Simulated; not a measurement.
Reactions of C₂H₆BFSi (`B[SiH](F)C=C`).

Gas-phase electronic energies from the program, PBE0-D4/def2-TZVP geometries. CCSD(T)/CBS adds triple-zeta CCSD(T) − MP2 to the extrapolated MP2 energy (def2 sets, frozen cores). This one scheme is used for every species. Functionals use def2-TZVPP. For Br, Se outer-core shells are correlated without core-valence functions, which leaves a few kJ/mol of doubt a bond. Scalar relativity is left out up to krypton. One conformer a species, not always the lowest.

```json
{"reaction": "`B[SiH](F)C=C` + `O[SiH3]` → `C=C[SiH](F)O[SiH3]` + BH₃", "CCSD(T)/CBS(def2) (kJ/mol)": "-157"}
{"reaction": "`B[SiH](F)C=C` → `C[C@H]1B[Si@@H]1F`", "CCSD(T)/CBS(def2) (kJ/mol)": "?"}
{"reaction": "`B[SiH](F)C=C` → `CC1[SiH2]B1F`", "CCSD(T)/CBS(def2) (kJ/mol)": "41"}
{"reaction": "`B[SiH](F)C=C` + `N=C[SeH]` → `B[SiH2]F` + `C=C/N=C\\[SeH]`", "CCSD(T)/CBS(def2) (kJ/mol)": "33"}
{"reaction": "`B[SiH](F)C=C` + `B[SiH2]O[SiH2]F` → `C=C[SiH](F)[SiH2]F` + `BO[SiH2]B`", "CCSD(T)/CBS(def2) (kJ/mol)": "?"}
{"reaction": "`B[SiH](F)C=C` + CH₃OH → `B[SiH](F)OC` + `C=C`", "CCSD(T)/CBS(def2) (kJ/mol)": "-104"}
{"reaction": "`B[SiH](F)C=C` + HBr → `C=C[SiH](F)Br` + BH₃", "CCSD(T)/CBS(def2) (kJ/mol)": "-127"}
{"reaction": "`B[SiH](F)C=C` → `FB1CC1[SiH3]`", "CCSD(T)/CBS(def2) (kJ/mol)": "-1"}
{"reaction": "`B[SiH](F)C=C` + H₂O → `B[SiH](O)F` + `C=C`", "CCSD(T)/CBS(def2) (kJ/mol)": "-97"}
{"reaction": "`B[SiH](F)C=C` + `CO[SiH](C)[SiH3]` → `C=C[SiH](F)OC` + `B[SiH](C)[SiH3]`", "CCSD(T)/CBS(def2) (kJ/mol)": "?"}
```

Q: Fill in the missing values. (Best estimate.)

A: Computed: `B[SiH](F)C=C` → `C[C@H]1B[Si@@H]1F`: +45.9 kJ/mol; `B[SiH](F)C=C` + `B[SiH2]O[SiH2]F` → `C=C[SiH](F)[SiH2]F` + `BO[SiH2]B`: -14.9 kJ/mol; `B[SiH](F)C=C` + `CO[SiH](C)[SiH3]` → `C=C[SiH](F)OC` + `B[SiH](C)[SiH3]`: -37.7 kJ/mol.

Largest T1 diagnostic: 0.013, for `CC1[SiH2]B1F`.

Wall times of runs on species here (2 to 15 atoms): PBE0-D4/def2-TZVPP single point (23 runs), 0.2 to 8.5 s each on 2 to 4 threads, plus one NVIDIA H100 GPU for 4 of the runs; PBE0-D4/def2-TZVP vibrational analysis (14 runs), 0.8 s to 2.6 min each on 2 to 4 threads, plus one NVIDIA H100 GPU for 2 of the runs. They ran on various AMD EPYC, Arm Neoverse and Intel Xeon processors (where recorded). Some hosts and some GPUs were shared, so the times are rough. The program was a development build.
